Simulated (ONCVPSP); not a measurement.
californium: ONCV pseudisation with PBE, scalar-relativistic reference atom.

californium, optimised norm-conserving Vanderbilt (ONCV), made with ONCVPSP 4.0.1 (PBE, scalar-relativistic). Core [Xe] 4f14 5d10, reference 5f10 6s2 6p6 7s1.75 (charge +0.25). Waves: 6s+7s: rc 2.15 bohr, ncon 4, nbas 8, qcut 5.5 1/bohr, 2 projectors; 6p: rc 2.70 bohr, ncon 3, nbas 7, qcut 4.7 1/bohr, 3 projectors, debl 0.8 Ha; d scattering state at 0.36 Ha: rc 2.70 bohr, ncon 4, nbas 7, qcut 2.8 1/bohr, 2 projectors, debl 0.9 Ha; 5f: rc 1.25 bohr, ncon 3, nbas 8, qcut 10.8 1/bohr, 2 projectors, debl 1 Ha. Local part: polynomial inside 1.15 bohr (lpopt 4, dvloc0 0 Ha). Core correction: Teter function, fcfact 3.75, rcfact 1.6.

In the p channel the program set the typed energies aside and used -0.944, 0.250, 1.050 Ha. In the d channel the program set the typed energies aside and used 0.050, 0.950 Ha.

Poles of the logarithmic derivatives, all-electron (AE) and pseudo (PS). Narrow ghost or core levels that the grid stepped over were put in at their known energies. s: poles at -1.9, 3.8 (AE) and -1.9, -0.2, 3.8 (PS) Ha. p: poles at -0.8, 2.6 (AE) and -0.8, 2.6, 4.1 (PS) Ha. d: poles at 0.6, 4.2 (AE) and 0.6, 4.1 (PS) Ha. f: poles at 1.8 (AE) and 1.8 (PS) Ha. Test radii: s 2.19, p 2.75, d 2.75, f 1.27 bohr.

- Cutoffs needed: 54 Ha and 99 Ha (the cutoffs (Ha) at which the residual kinetic energy of the hardest occupied pseudo-wave falls to 1 and 0.1 mHa per electron)
- Ghost test: ghosts flagged at negative energy: s at -6.4 eV; GHOST(+) flagged for p at 112.7 eV; a true bound ghost makes a file unfit for plane-wave use
- Largest excitation error: +201 meV (all-electron minus pseudo) for 5f8 6s2 6p6 7s0, out of 4 test configurations
- rms error of d²Exc/dni dnj: 4.23 mHa without and 2.26 mHa with the model core

Cost: the ONCVPSP run behind this took 6.7 s of wall time on one thread (processor not recorded).
